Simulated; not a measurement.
The input (input.yaml):

```yaml
crystal:
  periodic: [false, false, false]
  atoms:
    - { symbol: Sn, position_ang: [-0.6275, 1.6254, 0.4281] }
    - { symbol: H, position_ang: [-0.129, -0.5358, 0.068] }
    - { symbol: C, position_ang: [0.8487, -0.2633, -0.3971] }
    - { symbol: H, position_ang: [0.1823, -1.4522, -0.1511] }
    - { symbol: H, position_ang: [-1.9665, 0.7827, -0.4785] }
    - { symbol: H, position_ang: [-1.0093, 0.507, 1.8238] }
    - { symbol: H, position_ang: [1.7507, -0.3846, 0.1715] }
    - { symbol: H, position_ang: [0.9506, -0.2791, -1.4647] }
basis:
  gaussian: { orbitals: def2-SVP }
hamiltonian:
  xc: pbe
  dispersion: d4
relax:
  f_tol: 0.15
  max_steps: 25
  restrain:
    - { distance: [3, 1], at: 0.62, k: 30.0 }
    - { distance: [0, 1], at: 3.0, k: 30.0 }
    - { distance: [3, 2], at: 2.37, k: 30.0 }
```

Command:

```bash
$ dft run input.yaml --threads 1 --pin off --max-ram 2048MiB --backend cpu --events-out ev --progress --plain --runs-dir out
```

Hardware: 1 thread of Arm Neoverse V2 (shared host).

Question: Roughly how long does this run take, and how much memory?

Answer: 20 s, with a peak of 0.12 GiB, for 12 ionic steps.
